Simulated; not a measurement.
Hs5+, 103 electrons, occupied as [Rn] 5f14 6d3. Calculated with a radial shooting solver on a logarithmic mesh with Libxc functionals: Dirac Kohn-Sham, LDA (Slater exchange, Perdew-Wang correlation), spin-unpolarised, spherical densities, finite nucleus; open shells fill j = l - 1/2 first; Fermi nuclear charge, rms radius 5.97 fm (estimated from 0.836 A^(1/3) + 0.57 fm).

X-ray form factor f0, the Fourier transform of the density (f0(0) = 103):

sin(theta)/lambda (1/angstrom),f0 (electrons)
0.05,102.218
0.1,99.977
0.15,96.565
0.2,92.360
0.25,87.742
0.3,83.021
0.4,74.065
0.5,66.313
0.6,59.833
0.8,49.916
1,42.802
1.25,36.308
1.5,31.302
2,23.474

Time and hardware: the calculation behind this took 0.26 s of wall time on one thread (processor not recorded).
